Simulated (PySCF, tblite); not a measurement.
Parent: `[CH3:1][CH2:2]/[CH:3]=[CH:4]\[C:5](=[O:6])[Cl:7]` with C1–C2–C3–C4 179°, C3–C4–C5–O6 1°, C5H7ClO.

Computed geometry: GFN2-xTB, gas phase. One conformer each, not checked by frequencies here.

| coordinate of the parent | value |
| --- | --- |
| C1–C2 | 1.523 Å |
| C2–C3 | 1.485 Å |
| C3=C4 | 1.341 Å |
| C4–C5 | 1.447 Å |
| C5=O6 | 1.191 Å |
| C5–Cl7 | 1.783 Å |
| C1–C2–C3 | 112.8° |
| C2–C3–C4 | 125.8° |
| C3–C4–C5 | 122.2° |
| C4–C5–O6 | 129.3° |
| C4–C5–Cl7 | 111.6° |
| O6–C5–Cl7 | 119.2° |

Task: How does the shared frame change in `[CH3:1][O:2]/[CH:3]=[CH:4]\[C:5](=[O:6])[Cl:7]` with C1–O2–C3–C4 178°, C3–C4–C5–O6 179°, C4H5ClO2? Atoms pair as C3 = C3, C4 = C4, C5 = C5, O6 = O6, Cl7 = Cl7 (parent first).

Result: 
```tsv
parent	relative	value in the relative	change
C3=C4	C3=C4	1.347 Å	+0.006
C4–C5	C4–C5	1.442 Å	-0.005
C5=O6	C5=O6	1.193 Å	+0.002
C5–Cl7	C5–Cl7	1.773 Å	-0.010
C3–C4–C5	C3–C4–C5	129.1°	+6.9
C4–C5–O6	C4–C5–O6	126.4°	-2.9
C4–C5–Cl7	C4–C5–Cl7	114.8°	+3.2
O6–C5–Cl7	O6–C5–Cl7	118.9°	-0.3
```

Of the parent's bonds, C5–Cl7 changes most (-0.010 Å). Bonds of the relative outside the shared frame: C1–O2 1.413, O2–C3 1.324 Å.

Task: How does the shared frame change in `[CH2:1]=[CH:2][C:3](=[O:4])[Cl:5]` with C1–C2–C3–O4 0°, C3H3ClO? Atoms pair as C3 = C1, C4 = C2, C5 = C3, O6 = O4, Cl7 = Cl5 (parent first).

Result: 
```
   parent   relative  value in the relative  change
    C3=C4      C1=C2                1.329 Å  -0.012
    C4–C5      C2–C3                1.462 Å  +0.015
    C5=O6      C3=O4                1.188 Å  -0.003
   C5–Cl7     C3–Cl5                1.774 Å  -0.009
 C3–C4–C5   C1–C2–C3                 120.4°    -1.8
 C4–C5–O6   C2–C3–O4                 128.5°    -0.8
C4–C5–Cl7  C2–C3–Cl5                 111.7°    +0.1
O6–C5–Cl7  O4–C3–Cl5                 119.8°    +0.6
```

Of the parent's bonds, C4–C5 changes most (+0.015 Å).

Task: How does the shared frame change in `[CH3:1][CH2:2]/[CH:3]=[CH:4]\[C:5](=[O:6])[F:7]` with C1–C2–C3–C4 168°, C3–C4–C5–O6 3°, C5H7FO? Atoms pair as C1 = C1, C2 = C2, C3 = C3, C4 = C4, C5 = C5, O6 = O6 (parent first).

Result: 
| parent | relative | value in the relative | change |
| --- | --- | --- | --- |
| C1–C2 | C1–C2 | 1.524 Å | +0.001 |
| C2–C3 | C2–C3 | 1.485 Å | 0.000 |
| C3=C4 | C3=C4 | 1.339 Å | -0.002 |
| C4–C5 | C4–C5 | 1.448 Å | +0.001 |
| C5=O6 | C5=O6 | 1.187 Å | -0.004 |
| C1–C2–C3 | C1–C2–C3 | 112.6° | -0.2 |
| C2–C3–C4 | C2–C3–C4 | 125.7° | -0.1 |
| C3–C4–C5 | C3–C4–C5 | 122.9° | +0.7 |
| C4–C5–O6 | C4–C5–O6 | 130.9° | +1.6 |

Of the parent's bonds, C5–O6 changes most (-0.004 Å). Bonds of the relative outside the shared frame: C5–F7 1.373 Å.

Task: How does the shared frame change in `[CH3:1][CH:2]([CH3:3])/[CH:4]=[CH:5]\[C:6](=[O:7])[Cl:8]` with C1–C2–C4–C5 134°, C4–C5–C6–O7 9°, C6H9ClO? Atoms pair as C1 = C1, C2 = C2, C3 = C4, C4 = C5, C5 = C6, O6 = O7, Cl7 = Cl8 (parent first).

Result: 
```
   parent   relative  value in the relative  change
    C1–C2      C1–C2                1.529 Å  +0.006
    C2–C3      C2–C4                1.490 Å  +0.005
    C3=C4      C4=C5                1.339 Å  -0.002
    C4–C5      C5–C6                1.450 Å  +0.003
    C5=O6      C6=O7                1.190 Å  -0.001
   C5–Cl7     C6–Cl8                1.785 Å  +0.002
 C1–C2–C3   C1–C2–C4                 109.8°    -3.0
 C2–C3–C4   C2–C4–C5                 127.8°    +2.0
 C3–C4–C5   C4–C5–C6                 124.2°    +2.0
 C4–C5–O6   C5–C6–O7                 130.4°    +1.1
C4–C5–Cl7  C5–C6–Cl8                 110.8°    -0.8
O6–C5–Cl7  O7–C6–Cl8                 118.8°    -0.4
```

Of the parent's bonds, C1–C2 and C2–C3 change most and about equally (+0.005 to +0.006 Å). Bonds of the relative outside the shared frame: C2–C3 1.534 Å.

Time and hardware: on one thread of Arm Neoverse V1 (where recorded), GFN2-xTB geometry optimisation in tblite, 0.26 s. Some hosts were shared with other jobs.
